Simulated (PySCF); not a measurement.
**Identify the compound**

An unknown has the formula C$_{7}$H$_{4}$FN. Its calculated NMR data are:

$^{1}$H NMR (600 MHz, computed): δ 7.07 (m, 1H), 6.44 (m, 1H), 6.16 (m, 1H), 5.56 (m, 1H).

$^{13}$C{$^{1}$H} NMR (computed): δ 187.0, 133.5, 133.2, 111.5, 94.0, 83.7, 79.6.

All values are calculated (PySCF 2.14): shielding tensors at PBE0/pcSseg-1 (GIAO), geometry from GFN2-xTB. Isolated molecule, relativity neglected, one computed conformer.

Shifts are taken against calculated references (same method and geometry level): $^{1}$H (σ = 31.72 ppm) and $^{13}$C (σ = 186.93 ppm) vs TMS.

**Question.** Which of these isomers gave the spectra?
A. C=C/C(F)=C\C#CC#N
B. N#CC1=C[C@@H]2C=C(F)[C@H]12
C. N#C/C=C1/C=CC=C1F
D. N#Cc1ccccc1F

**Answer.** A. 

1. Rings plus π bonds: 6 (no ring in the answer).
2. 7 carbon signals for 7 carbons: no two carbons are equivalent.
3. Carbon types of the structure: 4 × C, 2 × CH, 1 × CH2, which accounts for all hydrogens.
4. δC 187.0: fully substituted alkene carbon.
5. δC 133.5: terminal =CH2 carbon; the olefinic region.
6. δC 133.2, 94.0: alkene CH.
7. δC 111.5: nitrile carbon; typical of a nitrile.
8. δC 83.7, 79.6: alkyne carbon; sp carbons lie upfield of alkene carbons because the cylindrical π system leaves one tensor component strongly shielded.

The others: N#Cc1ccccc1F has carbons computed at 175.0, 142.0, 139.8, 129.6, 122.8, 119.5, 106.7, with a different DEPT pattern; N#CC1=C[C@@H]2C=C(F)[C@H]12 has carbons computed at 177.8, 170.9, 135.7, 118.7, 116.6, 59.3, 39.4, with a different DEPT pattern; N#C/C=C1/C=CC=C1F has carbons computed at 167.8, 160.3, 142.7, 120.6, 120.1, 118.2, 110.9, with a different DEPT pattern.

Splittings by $^{19}$F in the carbon and heteronuclear signals aren't shown, as no couplings were computed. Shifts are as computed. Against solution values, carbons near 30 ppm lie about +3 ppm off and those near 130 ppm about +5 ppm. Of 1211 compounds with measured shifts, 218 miss one by over three times the rms of a fit or turn the order of signals round; such compounds aren't used in these exercises. Multiplicities follow the n + 1 count of equivalent neighbours, as no J values were calculated; m marks all less simple cases, F and P coupling included.

Run times: 4 timed runs behind this (PBE0/pcSseg-1 NMR shielding; inputs of 13 atoms) took 29 to 69 s of wall time each, on one thread of various Arm Neoverse and Intel Xeon processors (where recorded). Some hosts were shared, so the times are rough.
